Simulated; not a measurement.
Input (B3LYP-D3(BJ)/def2-TZVP):

Input:
```yaml
crystal:
  periodic: [false, false, false]
  atoms:
    - {symbol: Al, position_ang: [-0.51204524, -0.07336866, 0.26313100]}
    - {symbol: H, position_ang: [0.83676917, -0.37748255, 1.22320251]}
    - {symbol: H, position_ang: [-0.16485405, 1.47362151, -0.30185414]}
    - {symbol: H, position_ang: [-0.15775486, -1.00137992, -1.09597578]}
basis:
  gaussian:
    orbitals: def2-TZVP
hamiltonian:
  xc: b3lyp
  dispersion: d3bj
total_charge: -1
magnetization: {spin_polarized: true, initial_magnetization: 1}
relax: {f_tol: 0.002, max_steps: 150}
```

Output:

```
WARN dft: RAYON_NUM_THREADS=1 ignored (pool sized by the plan → 1); use --threads N
Functional definition: B3LYP
integrals: 0.01 GiB planned
391 factors; their error is unknown
mean field: 0.13 GiB planned
mean field evaluation 1: about -6645.4593 eV, gradient 7.9e0 eV
mean field evaluation 2: about -6645.7698 eV, gradient 5.3e0 eV
mean field evaluation 4: about -6645.9696 eV, gradient 1.2e-1 eV
mean field evaluation 8: about -6645.9789 eV, gradient 1.1e-2 eV
mean field -6645.97888668 eV, -244.2352192792 hartree, gradient 2.0e-5 eV, S^2 0.751279; 0 other end points of the search recorded, 0 dependent functions left out
the calculation of the forces begins
reference -6645.97910692 eV, -244.2352273728 hartree; 9, 8 occupied and 46, 47 virtual orbitals, 391 factors
relax step   1: F+E_penalty+E_count = -6646.03460387 eV  Δ(F+E_penalty+E_count) = +0.000e0 eV  max|allowed force component| = 1.358e0 eV/Å  Δτ_max = 0.0000 Å  (23 SCF iters, accepted)
these checks for a lower state are left out or cut short: starts, cluster_reference, orbital_swaps, neighbouring_geometries, increment
integrals: 0.01 GiB planned
391 factors; their error is unknown
mean field: 0.13 GiB planned
mean field evaluation 16: about -6646.0553 eV, gradient 3.1e0 eV
mean field -6646.13978436 eV, -244.2411321598 hartree, gradient 1.8e-5 eV, S^2 0.751380; 0 other end points of the search recorded, 0 dependent functions left out
the calculation of the forces begins
reference -6646.14000701 eV, -244.2411403422 hartree; 9, 8 occupied and 46, 47 virtual orbitals, 391 factors
relax step   2: F+E_penalty+E_count = -6646.19428982 eV  Δ(F+E_penalty+E_count) = -1.597e-1 eV  max|allowed force component| = 3.208e-1 eV/Å  Δτ_max = 0.1990 Å  (26 SCF iters, accepted)
these checks for a lower state are left out or cut short: starts, cluster_reference, orbital_swaps, neighbouring_geometries, increment
integrals: 0.01 GiB planned
391 factors; their error is unknown
mean field: 0.13 GiB planned
mean field -6646.15522635 eV, -244.2416996426 hartree, gradient 6.8e-5 eV, S^2 0.751327; 0 other end points of the search recorded, 0 dependent functions left out
the calculation of the forces begins
reference -6646.15544799 eV, -244.2417077875 hartree; 9, 8 occupied and 46, 47 virtual orbitals, 391 factors
relax step   3: F+E_penalty+E_count = -6646.20979292 eV  Δ(F+E_penalty+E_count) = -1.550e-2 eV  max|allowed force component| = 1.422e-1 eV/Å  Δτ_max = 0.0349 Å  (23 SCF iters, accepted)
these checks for a lower state are left out or cut short: starts, cluster_reference, orbital_swaps, neighbouring_geometries, increment
integrals: 0.01 GiB planned
391 factors; their error is unknown
mean field: 0.13 GiB planned
mean field evaluation 32: about -6646.1574 eV, gradient 6.1e-5 eV
mean field -6646.15737657 eV, -244.2417786617 hartree, gradient 6.1e-5 eV, S^2 0.751352; 0 other end points of the search recorded, 0 dependent functions left out
the calculation of the forces begins
reference -6646.15759758 eV, -244.2417867835 hartree; 9, 8 occupied and 46, 47 virtual orbitals, 391 factors
relax step   4: F+E_penalty+E_count = -6646.21189258 eV  Δ(F+E_penalty+E_count) = -2.100e-3 eV  max|allowed force component| = 2.650e-2 eV/Å  Δτ_max = 0.0136 Å  (24 SCF iters, accepted)
these checks for a lower state are left out or cut short: starts, cluster_reference, orbital_swaps, neighbouring_geometries, increment
integrals: 0.01 GiB planned
391 factors; their error is unknown
mean field: 0.13 GiB planned
mean field -6646.15747221 eV, -244.2417821764 hartree, gradient 9.5e-6 eV, S^2 0.751361; 0 other end points of the search recorded, 0 dependent functions left out
the calculation of the forces begins
reference -6646.15769311 eV, -244.2417902944 hartree; 9, 8 occupied and 46, 47 virtual orbitals, 391 factors
relax step   5: F+E_penalty+E_count = -6646.21197184 eV  Δ(F+E_penalty+E_count) = -7.927e-5 eV  max|allowed force component| = 5.007e-4 eV/Å  Δτ_max = 0.0042 Å  (22 SCF iters, accepted)
integrals: 0.01 GiB planned
391 factors; their error is unknown
mean field: 0.13 GiB planned
mean field -6646.15747221 eV, -244.2417821764 hartree, gradient 9.8e-6 eV, S^2 0.751361; 1 other end points of the search recorded, 0 dependent functions left out
the calculation of the forces begins
reference -6646.15769311 eV, -244.2417902944 hartree; 9, 8 occupied and 46, 47 virtual orbitals, 391 factors
Total energy: -6646.21219274 eV, -244.2437931189 hartree
Atom 0 at    -0.338989    -0.046842     0.181762 Å, force     0.000501     0.000075    -0.000232 eV/Å
Atom 1 at     0.803986    -0.401718     1.298267 Å, force    -0.000285     0.000044    -0.000149 eV/Å
Atom 2 at    -0.235142     1.518814    -0.283911 Å, force    -0.000108    -0.000279     0.000118 eV/Å
Atom 3 at    -0.227741    -1.048863    -1.107615 Å, force    -0.000108     0.000160     0.000263 eV/Å
Dipole moment:     0.006102     0.000935    -0.002862 e Å
```
